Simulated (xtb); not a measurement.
H₂Al₂F₄O₂, singlet, geometry from GFN2-xTB (such geometries of metal compounds can be far from the true shape).

Input for xtb:
```
$ xtb mol.xyz --gfn 1 --json

# file mol.xyz
10

Al     1.32132977     0.15155111    -0.00433583
Al    -1.32132977    -0.15155111     0.00433583
O     -0.13922534     1.21389574     0.00107476
H     -0.24817498     2.16381979     0.00191581
F      2.10252765     0.23987799     1.43125688
F      2.09292364     0.24132309    -1.44502389
O      0.13922534    -1.21389574    -0.00107476
H      0.24817498    -2.16381979    -0.00191581
F     -2.09292364    -0.24132309     1.44502389
F     -2.10252765    -0.23987799    -1.43125688
```

Question: Estimate the HOMO-LUMO gap that GFN1-xTB in xtb returns for this input.

Answer: 5.58 eV

Question: Estimate the total energy that GFN1-xTB returns for this input.

Answer: -34.075149 Ha

Question: What is the computed partial charges in atom order (GFN1-xTB)?

Answer: Al1 0.82, Al2 0.82, O3 -0.53, H4 0.38, F5 -0.33, F6 -0.33, O7 -0.53, H8 0.38, F9 -0.33, F10 -0.33

Question: What dipole moment does GFN1-xTB give?

Answer: 0.00 D
